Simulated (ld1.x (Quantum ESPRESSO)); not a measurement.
## Pseudopotential generation for Ti: TM, BLYP, fully relativistic.

Input for ld1.x (Quantum ESPRESSO) 7.5:

```
&input
   title='Ti', zed=22., rel=2, dft='BLYP', iswitch=3,
   config='[Ar] 3d2 4s1.5 4p0.5', rel_dist='average',
   nld=5, rlderiv=1.70, eminld=-7.0, emaxld=5.0, deld=0.02
 /
 &inputp
   pseudotype=2, tm=.true., lloc=2,
   nlcc=.false.,
   file_pseudopw='Ti.UPF', file_wfcaegen='ae.wfc', file_wfcncgen='nc.wfc', file_beta='beta', file_chi='chi'
 /
3
3S  1  0   2.00   0.00  0.90  0.90  0.0
3P  2  1   6.00   0.00  1.30  1.30  0.0
3D  3  2   2.00   0.00  1.55  1.55  0.0
 &test
   configts(1)='3s2 3p6 3d2 4s1.5 4p0.5'
 /
```

Command:

```bash
ld1.x < Ti.in > Ti.out
```

Output (shortened: banner, matrices, multipoles, cross overlaps and the repeated all-electron block are left out):

```
Program LD1 v.7.5
     --------------------------- All-electron run ----------------------------

     Ti
     dirac relativistic calculation

     atomic number is 22.00
     dft =BLYP   lsd =0 sic =0 latt =0  beta=0.20 tr2=1.0E-14
     Exchange-correlation= BLYP
                           (   1   3   1   3   0   0   0)
     mesh =1177 r(mesh) = 100.37945 a.u. xmin = -7.00 dx = 0.01250
     1 Ry =  13.60569312 eV, c = 137.03599908

     n l j   nl                  e(Ry)          e(Ha)          e(eV)
     Spin orbit split results
     1 0 0.5 1S 1( 2.00)      -357.9890      -178.9945     -4870.6885
     2 0 0.5 2S 1( 2.00)       -39.4999       -19.7500      -537.4238
     2 1 0.5 2P 1( 2.00)       -32.9873       -16.4937      -448.8152
     2 1 1.5 2P 1( 4.00)       -32.5625       -16.2812      -443.0350
     3 0 0.5 3S 1( 2.00)        -4.6319        -2.3160       -63.0206
     3 1 0.5 3P 1( 2.00)        -2.9227        -1.4613       -39.7648
     3 1 1.5 3P 1( 4.00)        -2.8740        -1.4370       -39.1024
     3 2 1.5 3D 1( 0.80)        -0.3539        -0.1769        -4.8150
     3 2 2.5 3D 1( 1.20)        -0.3505        -0.1752        -4.7681
     4 0 0.5 4S 1( 1.50)        -0.3496        -0.1748        -4.7567
     4 1 0.5 4P 1( 0.17)        -0.1230        -0.0615        -1.6730
     4 1 1.5 4P 1( 0.33)        -0.1208        -0.0604        -1.6441
     Averaged results
     1 0     1S 1( 2.00)      -357.9890      -178.9945     -4870.6885
     2 0     2S 1( 2.00)       -39.4999       -19.7500      -537.4238
     2 1     2P 1( 6.00)       -32.7041       -16.3520      -444.9618
     3 0     3S 1( 2.00)        -4.6319        -2.3160       -63.0206
     3 1     3P 1( 6.00)        -2.8902        -1.4451       -39.3232
     3 2     3D 1( 2.00)        -0.3518        -0.1759        -4.7869
     4 0     4S 1( 1.50)        -0.3496        -0.1748        -4.7567
     4 1     4P 1( 0.50)        -0.1215        -0.0608        -1.6537

     final scf error:  2.4E-15 reached in  31 iterations

     Etot =   -1707.573989 Ry,    -853.786994 Ha,  -23232.727674 eV

     Ekin =    1724.330090 Ry,     862.165045 Ha,   23460.706047 eV
     Encl =   -4060.538815 Ry,   -2030.269408 Ha,  -55246.445035 eV
     Eh   =     713.020647 Ry,     356.510323 Ha,    9701.140110 eV
     Exc  =     -84.385910 Ry,     -42.192955 Ha,   -1148.128795 eV

     normalization and overlap integrals

     s(1S/1S) =  1.000000  <r> =   0.0696  <r2> =    0.0065  r(max) =   0.0455
     s(2S/2S) =  1.000000  <r> =   0.3249  <r2> =    0.1249  r(max) =   0.2682
     s(2P/2P) =  1.000000  <r> =   0.2881  <r2> =    0.1025  r(max) =   0.2169
     s(2P/2P) =  1.000000  <r> =   0.2908  <r2> =    0.1043  r(max) =   0.2196
     s(3S/3S) =  1.000000  <r> =   1.0070  <r2> =    1.1710  r(max) =   0.8685
     s(3P/3P) =  1.000000  <r> =   1.0809  <r2> =    1.3787  r(max) =   0.9016
     s(3P/3P) =  1.000000  <r> =   1.0892  <r2> =    1.4000  r(max) =   0.9016
     s(3D/3D) =  1.000000  <r> =   1.5908  <r2> =    3.4253  r(max) =   0.9719
     s(3D/3D) =  1.000000  <r> =   1.5968  <r2> =    3.4525  r(max) =   0.9841
     s(4S/4S) =  1.000000  <r> =   3.4557  <r2> =   13.8034  r(max) =   2.8475
     s(4P/4P) =  1.000000  <r> =   4.8079  <r2> =   27.3936  r(max) =   3.7489
     s(4P/4P) =  1.000000  <r> =   4.8471  <r2> =   27.8418  r(max) =   3.7960

     ------------------------ End of All-electron run ------------------------

     --------------------- Generating NC pseudopotential ---------------------

      Generating local pot.: lloc=2, j= 1.50, matching radius rcloc =   1.5500

      Generating local pot.: lloc=2, j= 2.50, matching radius rcloc =   1.5500

     Fully relativistic calculation: |psi|^2

     Wfc 3S LC norm =  0.99977727 SC norm =  0.00022050 missing  0.00000223

     Wfc 3P LC norm =  0.99980890 SC norm =  0.00019029 missing  0.00000081

     Wfc 3P LC norm =  0.99981122 SC norm =  0.00018395 missing  0.00000483

      Wfc   3S  rcut= 0.890  Using Troullier-Martins method

      Wfc   3P  rcut= 1.296  Using Troullier-Martins method

      Wfc   3P  rcut= 1.296  Using Troullier-Martins method

     ------------------- End of pseudopotential generation -------------------

     Computing logarithmic derivative in   1.69508
     Message from routine run_pseudo:
     Warning: convergence not achieved
     Computing logarithmic derivative in   1.69508
     Computing the partial wave expansion
     R is outside the sphere for l=    0 j= 0.50
     R is outside the sphere for l=    1 j= 0.50
     R is outside the sphere for l=    1 j= 1.50
       no projector for channel:   2
       no projector for channel:   2

     ---------------------- Testing the pseudopotential ----------------------

     Ti
     dirac relativistic calculation

     atomic number is 22.00   valence charge is 12.00
     dft =BLYP   lsd =0 sic =0 latt =0  beta=0.20 tr2=1.0E-14
     mesh =1177 r(mesh) = 100.37945 xmin = -7.00 dx = 0.01250

     n l  j  nl             e AE (Ry)       e PS (Ry)    De AE-PS (Ry)
     1 0 0.5 3S   1( 2.00)       -4.63193       -4.63203        0.00010
     2 1 0.5 3P   1( 2.00)       -2.92266       -2.92267        0.00000
     2 1 1.5 3P   1( 4.00)       -2.87398       -2.87401        0.00003
     3 2 1.5 3D   1( 0.80)       -0.35389       -0.35182       -0.00207
     3 2 2.5 3D   1( 1.20)       -0.35045       -0.35182        0.00137
     2 0 0.5 4S   1( 1.50)       -0.34961       -0.34801       -0.00160
     3 1 0.5 4P   1( 0.17)       -0.12296       -0.12108       -0.00188
     3 1 1.5 4P   1( 0.33)       -0.12084       -0.11906       -0.00178

     eps = 6.0E-12  iter =201

     Etot =   -1707.573989 Ry,    -853.786994 Ha,  -23232.727674 eV
     Etotps =  -115.605566 Ry,     -57.802783 Ha,   -1572.893850 eV

     Ekin =      48.067693 Ry,      24.033847 Ha,     653.994280 eV
     Encl =    -266.949867 Ry,    -133.474933 Ha,   -3632.037965 eV
     Ehrt =      91.828826 Ry,      45.914413 Ha,    1249.394821 eV
     Ecxc =     -13.995700 Ry,      -6.997850 Ha,    -190.421196 eV
     Epseu=      25.443482 Ry,      12.721741 Ha,     346.176208 eV

     ---------------------- End of pseudopotential test ----------------------
```

Generation and configuration tests took about 4.5 s on one core of a shared server CPU.

Transferability test of the new file with ld1.x, input:

```
&input
   title='Ti', zed=22., rel=2, dft='BLYP', iswitch=2,
   config='[Ar] 3d2 4s1.5 4p0.5', rel_dist='average'
 /
 &test
   file_pseudo='Ti.UPF', nconf=8,
   configts(1)='3s2 3p6 3d2 4s1.5 4p0.5',
   configts(2)='3s2 3p6 3d2 4s2 4p0',
   configts(3)='3s2 3p6 3d2 4s1 4p0',
   configts(4)='3s2 3p6 3d2 4s0 4p0',
   configts(5)='3s1 3p6 3d2 4s2 4p0',
   configts(6)='3s2 3p6 3d1 4s2 4p1',
   configts(7)='3s2 3p6 3d1 4s0 4p0',
   configts(8)='3s2 3p6 3d2 4s0 4p1'
 /
```

```bash
ld1.x < Ti.test.in > Ti.test.out
```

Pseudopotential blocks of its output, shortened (energy terms left out; the distinct warnings before each block abridged to one line each):

```
     Warning: convergence not achieved
     ---------------------- Testing the pseudopotential ----------------------

     n l  j  nl             e AE (Ry)       e PS (Ry)    De AE-PS (Ry)
     1 0 0.5 3S   1( 2.00)       -4.63193       -4.63203        0.00010
     2 1 0.5 3P   1( 2.00)       -2.92266       -2.92267        0.00000
     2 1 1.5 3P   1( 4.00)       -2.87398       -2.87401        0.00003
     3 2 1.5 3D   1( 0.80)       -0.35389       -0.35182       -0.00207
     3 2 2.5 3D   1( 1.20)       -0.35045       -0.35182        0.00137
     2 0 0.5 4S   1( 1.50)       -0.34961       -0.34801       -0.00160
     3 1 0.5 4P   1( 0.17)       -0.12296       -0.12108       -0.00188
     3 1 1.5 4P   1( 0.33)       -0.12084       -0.11906       -0.00178

     eps = 2.5E-11  iter =201

     Etot =   -1707.573989 Ry,    -853.786994 Ha,  -23232.727674 eV
     Etotps =  -115.605566 Ry,     -57.802783 Ha,   -1572.893850 eV

     ---------------------- End of pseudopotential test ----------------------

          Warning: convergence not achieved
     ---------------------- Testing the pseudopotential ----------------------

     n l  j  nl             e AE (Ry)       e PS (Ry)    De AE-PS (Ry)
     1 0 0.5 3S   1( 2.00)       -4.58058       -4.57928       -0.00130
     2 1 0.5 3P   1( 2.00)       -2.87136       -2.87006       -0.00131
     2 1 1.5 3P   1( 4.00)       -2.82267       -2.82141       -0.00127
     3 2 1.5 3D   1( 0.80)       -0.30612       -0.30297       -0.00315
     3 2 2.5 3D   1( 1.20)       -0.30272       -0.30297        0.00025
     2 0 0.5 4S   1( 2.00)       -0.31866       -0.31654       -0.00212
     3 1 0.5 4P   1( 0.00)       -0.09968       -0.09759       -0.00210
     3 1 1.5 4P   1( 0.00)       -0.09774       -0.09573       -0.00201

     eps = 7.0E-12  iter =201

     Etot =   -1707.686055 Ry,    -853.843027 Ha,  -23234.252413 eV
     Etotps =  -115.717663 Ry,     -57.858831 Ha,   -1574.419009 eV
     dEtot_ae =      -0.112066 Ry
     dEtot_ps =      -0.112097 Ry,   Delta E=       0.000031 Ry

     ---------------------- End of pseudopotential test ----------------------

          Warning: convergence not achieved
     ---------------------- Testing the pseudopotential ----------------------

     n l  j  nl             e AE (Ry)       e PS (Ry)    De AE-PS (Ry)
     1 0 0.5 3S   1( 2.00)       -5.12082       -5.11915       -0.00167
     2 1 0.5 3P   1( 2.00)       -3.41163       -3.40973       -0.00190
     2 1 1.5 3P   1( 4.00)       -3.36295       -3.36108       -0.00187
     3 2 1.5 3D   1( 0.80)       -0.83326       -0.82943       -0.00383
     3 2 2.5 3D   1( 1.20)       -0.82969       -0.82943       -0.00026
     2 0 0.5 4S   1( 1.00)       -0.76320       -0.76012       -0.00308
     3 1 0.5 4P   1( 0.00)       -0.48812       -0.48380       -0.00432
     3 1 1.5 4P   1( 0.00)       -0.48463       -0.48046       -0.00417

     eps = 4.9E-12  iter =201

     Etot =   -1707.150478 Ry,    -853.575239 Ha,  -23226.965518 eV
     Etotps =  -115.184717 Ry,     -57.592359 Ha,   -1567.167914 eV
     dEtot_ae =       0.423511 Ry
     dEtot_ps =       0.420849 Ry,   Delta E=       0.002662 Ry

     ---------------------- End of pseudopotential test ----------------------

          Warning: convergence not achieved
     ---------------------- Testing the pseudopotential ----------------------

     n l  j  nl             e AE (Ry)       e PS (Ry)    De AE-PS (Ry)
     1 0 0.5 3S   1( 2.00)       -5.75998       -5.75977       -0.00022
     2 1 0.5 3P   1( 2.00)       -4.04929       -4.04846       -0.00083
     2 1 1.5 3P   1( 4.00)       -4.00050       -3.99966       -0.00084
     3 2 1.5 3D   1( 0.80)       -1.44968       -1.44648       -0.00321
     3 2 2.5 3D   1( 1.20)       -1.44590       -1.44648        0.00058
     2 0 0.5 4S   1( 0.00)       -1.26030       -1.25691       -0.00339
     3 1 0.5 4P   1( 0.00)       -0.93267       -0.92592       -0.00675  !
     3 1 1.5 4P   1( 0.00)       -0.92755       -0.92100       -0.00655  !

     eps = 3.0E-12  iter =201

     Etot =   -1706.142225 Ry,    -853.071113 Ha,  -23213.247541 eV
     Etotps =  -114.179787 Ry,     -57.089893 Ha,   -1553.495136 eV
     dEtot_ae =       1.431763 Ry
     dEtot_ps =       1.425779 Ry,   Delta E=       0.005984 Ry

     ---------------------- End of pseudopotential test ----------------------

          Warning: convergence not achieved
     ---------------------- Testing the pseudopotential ----------------------

     n l  j  nl             e AE (Ry)       e PS (Ry)    De AE-PS (Ry)
     1 0 0.5 3S   1( 1.00)       -5.65667       -5.65291       -0.00376
     2 1 0.5 3P   1( 2.00)       -3.92457       -3.92069       -0.00388
     2 1 1.5 3P   1( 4.00)       -3.87313       -3.86929       -0.00384
     3 2 1.5 3D   1( 0.80)       -1.25468       -1.24435       -0.01034  !
     3 2 2.5 3D   1( 1.20)       -1.25016       -1.24435       -0.00581  !
     2 0 0.5 4S   1( 2.00)       -0.88455       -0.88248       -0.00206
     3 1 0.5 4P   1( 0.00)       -0.57080       -0.56345       -0.00735  !
     3 1 1.5 4P   1( 0.00)       -0.56633       -0.55920       -0.00713  !

     eps = 1.0E-11  iter =201

     Etot =   -1702.588019 Ry,    -851.294009 Ha,  -23164.890099 eV
     Etotps =  -110.621598 Ry,     -55.310799 Ha,   -1505.083519 eV
     dEtot_ae =       4.985970 Ry
     dEtot_ps =       4.983967 Ry,   Delta E=       0.002002 Ry

     ---------------------- End of pseudopotential test ----------------------

          Warning: convergence not achieved
     ---------------------- Testing the pseudopotential ----------------------

     n l  j  nl             e AE (Ry)       e PS (Ry)    De AE-PS (Ry)
     1 0 0.5 3S   1( 2.00)       -5.04658       -5.04352       -0.00307
     2 1 0.5 3P   1( 2.00)       -3.32056       -3.31875       -0.00181
     2 1 1.5 3P   1( 4.00)       -3.27011       -3.26841       -0.00169
     3 2 1.5 3D   1( 0.40)       -0.68049       -0.67369       -0.00680  !
     3 2 2.5 3D   1( 0.60)       -0.67629       -0.67369       -0.00260
     2 0 0.5 4S   1( 2.00)       -0.44639       -0.44603       -0.00036
     3 1 0.5 4P   1( 0.33)       -0.17719       -0.17425       -0.00294
     3 1 1.5 4P   1( 0.67)       -0.17412       -0.17132       -0.00280

     eps = 2.5E-11  iter =201

     Etot =   -1707.339294 Ry,    -853.669647 Ha,  -23229.534491 eV
     Etotps =  -115.370548 Ry,     -57.685274 Ha,   -1569.696266 eV
     dEtot_ae =       0.234695 Ry
     dEtot_ps =       0.235018 Ry,   Delta E=      -0.000323 Ry

     ---------------------- End of pseudopotential test ----------------------

          Warning: convergence not achieved
     ---------------------- Testing the pseudopotential ----------------------

     n l  j  nl             e AE (Ry)       e PS (Ry)    De AE-PS (Ry)
     1 0 0.5 3S   1( 2.00)       -6.96873       -6.96750       -0.00123
     2 1 0.5 3P   1( 2.00)       -5.23557       -5.23492       -0.00065
     2 1 1.5 3P   1( 4.00)       -5.18439       -5.18378       -0.00061
     3 2 1.5 3D   1( 0.40)       -2.55142       -2.54347       -0.00794  !
     3 2 2.5 3D   1( 0.60)       -2.54677       -2.54347       -0.00330
     2 0 0.5 4S   1( 0.00)       -1.97504       -1.97558        0.00053
     3 1 0.5 4P   1( 0.00)       -1.57402       -1.56260       -0.01142  !
     3 1 1.5 4P   1( 0.00)       -1.56637       -1.55526       -0.01112  !

     eps = 1.7E-11  iter =201

     Etot =   -1704.161872 Ry,    -852.080936 Ha,  -23186.303462 eV
     Etotps =  -112.201622 Ry,     -56.100811 Ha,   -1526.580843 eV
     dEtot_ae =       3.412117 Ry
     dEtot_ps =       3.403943 Ry,   Delta E=       0.008173 Ry

     ---------------------- End of pseudopotential test ----------------------

          Warning: convergence not achieved
     ---------------------- Testing the pseudopotential ----------------------

     n l  j  nl             e AE (Ry)       e PS (Ry)    De AE-PS (Ry)
     1 0 0.5 3S   1( 2.00)       -5.20982       -5.21285        0.00303
     2 1 0.5 3P   1( 2.00)       -3.50004       -3.50254        0.00250
     2 1 1.5 3P   1( 4.00)       -3.45133       -3.45382        0.00249
     3 2 1.5 3D   1( 0.80)       -0.91449       -0.91420       -0.00029
     3 2 2.5 3D   1( 1.20)       -0.91085       -0.91420        0.00335
     2 0 0.5 4S   1( 0.00)       -0.81360       -0.81207       -0.00153
     3 1 0.5 4P   1( 0.33)       -0.53044       -0.52702       -0.00342
     3 1 1.5 4P   1( 0.67)       -0.52674       -0.52346       -0.00327

     eps = 8.2E-12  iter =201

     Etot =   -1706.869041 Ry,    -853.434520 Ha,  -23223.136370 eV
     Etotps =  -114.901831 Ry,     -57.450916 Ha,   -1563.319054 eV
     dEtot_ae =       0.704948 Ry
     dEtot_ps =       0.703735 Ry,   Delta E=       0.001213 Ry

     ---------------------- End of pseudopotential test ----------------------
```
